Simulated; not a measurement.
One change: `[BH2][SnH]([CH3])[SiH3]` becomes `[CH3][SnH]([CH3])[SiH3]`.

PBE0-D4/def2-TZVP geometries, multiplicity 1.

Elements past krypton have def2 core potentials.

```
                               property  `[BH2][SnH]([CH3])[SiH3]`
  HOMO energy (ωB97M-V/def2-TZVPP) / eV                      -9.34
    LUMO energy (B3LYP/def2-TZVPP) / eV                      -2.65
HOMO–LUMO gap (ωB97M-V/def2-TZVPP) / eV                       8.74
    HOMO energy (B3LYP/def2-TZVPP) / eV                      -7.17
  LUMO energy (ωB97M-V/def2-TZVPP) / eV                      -0.60
    HOMO–LUMO gap (PBE/def2-TZVPP) / eV                       2.96
```

**Question.** What does the change do to each property? (Best estimate.)

**Answer.** The program gave:
```csv
property,`[CH3][SnH]([CH3])[SiH3]`,shift
HOMO energy (ωB97M-V/def2-TZVPP) / eV,-9.49,-0.15
LUMO energy (B3LYP/def2-TZVPP) / eV,-0.07,2.58
HOMO–LUMO gap (ωB97M-V/def2-TZVPP) / eV,11.05,2.31
HOMO energy (B3LYP/def2-TZVPP) / eV,-7.29,-0.12
LUMO energy (ωB97M-V/def2-TZVPP) / eV,1.56,2.16
HOMO–LUMO gap (PBE/def2-TZVPP) / eV,5.83,2.87
```

With PBE0 the HOMO falls by 0.12 eV and the LUMO rises by 2.59 eV, so the gap widens by about 2.71 eV. PBE moves the HOMO by -0.09 eV and ωB97M-V by -0.15 eV.

B3LYP here is the variant with VWN-RPA as its local correlation; programs differ in this.

Positive LUMOs are unbound, so they and the gaps depend on the basis.

Wall times of runs on species here (13 to 14 atoms): PBE0-D4/def2-TZVPP single point (2 runs), 1.8 to 3.3 s each on 2 to 4 threads, plus one NVIDIA H100 GPU for one of the runs; PBE0-D4/def2-TZVP relaxation (2 runs), 9.6 to 21 s each on 2 to 4 threads, plus one NVIDIA H100 GPU for one of the runs. They ran on AMD EPYC 7R13 or Intel Xeon Platinum 8559C. The hosts and some GPUs were shared, so the times are rough. The program was a development build.
